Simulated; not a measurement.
Input (B3LYP-D3(BJ)/def2-TZVP):

Input:
```yaml
crystal:
  periodic: [false, false, false]
  atoms:
    - {symbol: In, position_ang: [-0.02243683, 0.01465114, 0.00451183]}
    - {symbol: F, position_ang: [-1.76050885, -1.14151335, 0.05635984]}
    - {symbol: F, position_ang: [0.05073905, 1.96049460, -0.75983271]}
    - {symbol: F, position_ang: [1.73633502, -0.83777396, 0.76168532]}
basis:
  gaussian:
    orbitals: def2-TZVP
hamiltonian:
  xc: b3lyp
  dispersion: d3bj
total_charge: 1
magnetization: {spin_polarized: true, initial_magnetization: 1}
relax: {f_tol: 0.002, max_steps: 150}
```

End of the output:

```
integrals: 0.05 GiB planned
933 factors; their error is unknown
mean field: 0.67 GiB planned
mean field -13319.17777403 eV, -489.4707551328 hartree, gradient 2.3e-5 eV, S^2 0.758219; 0 other end points of the search recorded, 0 dependent functions left out
the calculation of the forces begins
reference -13319.17796686 eV, -489.4707622191 hartree; 24, 23 occupied and 119, 120 virtual orbitals, 933 factors
relax step   8: F+E_penalty+E_count = -13319.25635889 eV  Δ(F+E_penalty+E_count) = -1.177e-2 eV  max|allowed force component| = 1.971e-1 eV/Å  Δτ_max = 0.0800 Å  (49 SCF iters, accepted)
these checks for a lower state are left out or cut short: starts, cluster_reference, orbital_swaps, neighbouring_geometries, increment
integrals: 0.05 GiB planned
933 factors; their error is unknown
mean field: 0.67 GiB planned
mean field evaluation 192: about -13319.1080 eV, gradient 2.2e0 eV
mean field -13319.18123259 eV, -489.4708822323 hartree, gradient 1.8e-5 eV, S^2 0.758765; 0 other end points of the search recorded, 0 dependent functions left out
the calculation of the forces begins
reference -13319.18142450 eV, -489.4708892848 hartree; 24, 23 occupied and 119, 120 virtual orbitals, 933 factors
relax step   9: F+E_penalty+E_count = -13319.25995026 eV  Δ(F+E_penalty+E_count) = -3.591e-3 eV  max|allowed force component| = 1.745e-1 eV/Å  Δτ_max = 0.0386 Å  (48 SCF iters, accepted)
these checks for a lower state are left out or cut short: starts, cluster_reference, orbital_swaps, neighbouring_geometries, increment
integrals: 0.05 GiB planned
933 factors; their error is unknown
mean field: 0.67 GiB planned
mean field -13319.18301863 eV, -489.4709478683 hartree, gradient 2.6e-5 eV, S^2 0.758750; 0 other end points of the search recorded, 0 dependent functions left out
the calculation of the forces begins
reference -13319.18321070 eV, -489.4709549264 hartree; 24, 23 occupied and 119, 120 virtual orbitals, 933 factors
relax step  10: F+E_penalty+E_count = -13319.26164718 eV  Δ(F+E_penalty+E_count) = -1.697e-3 eV  max|allowed force component| = 1.392e-2 eV/Å  Δτ_max = 0.0104 Å  (48 SCF iters, accepted)
these checks for a lower state are left out or cut short: starts, cluster_reference, orbital_swaps, neighbouring_geometries, increment
integrals: 0.05 GiB planned
933 factors; their error is unknown
mean field: 0.67 GiB planned
mean field -13319.18302258 eV, -489.4709480131 hartree, gradient 1.3e-5 eV, S^2 0.758746; 0 other end points of the search recorded, 0 dependent functions left out
the calculation of the forces begins
reference -13319.18321464 eV, -489.4709550713 hartree; 24, 23 occupied and 119, 120 virtual orbitals, 933 factors
relax step  11: F+E_penalty+E_count = -13319.26165065 eV  Δ(F+E_penalty+E_count) = -3.471e-6 eV  max|allowed force component| = 9.566e-4 eV/Å  Δτ_max = 0.0015 Å  (38 SCF iters, accepted)
integrals: 0.05 GiB planned
933 factors; their error is unknown
mean field: 0.67 GiB planned
mean field evaluation 224: about -13319.1830 eV, gradient 4.7e-2 eV
mean field -13319.18302258 eV, -489.4709480131 hartree, gradient 1.3e-5 eV, S^2 0.758746; 3 other end points of the search recorded, 0 dependent functions left out
the calculation of the forces begins
reference -13319.18321464 eV, -489.4709550713 hartree; 24, 23 occupied and 119, 120 virtual orbitals, 933 factors
Total energy: -13319.26184272 eV, -489.4738445999 hartree
Atom 0 at     0.003856     0.370285    -0.132643 Å, force     0.000056     0.000957    -0.000376 eV/Å
Atom 1 at    -1.008521    -1.312323     0.303015 Å, force    -0.000077    -0.000133     0.000036 eV/Å
Atom 2 at     0.020582     2.103083    -0.823981 Å, force    -0.000061    -0.000593     0.000226 eV/Å
Atom 3 at     0.988211    -1.165186     0.716333 Å, force     0.000083    -0.000231     0.000114 eV/Å
Dipole moment:     0.000086     0.066780    -0.026773 e Å
```
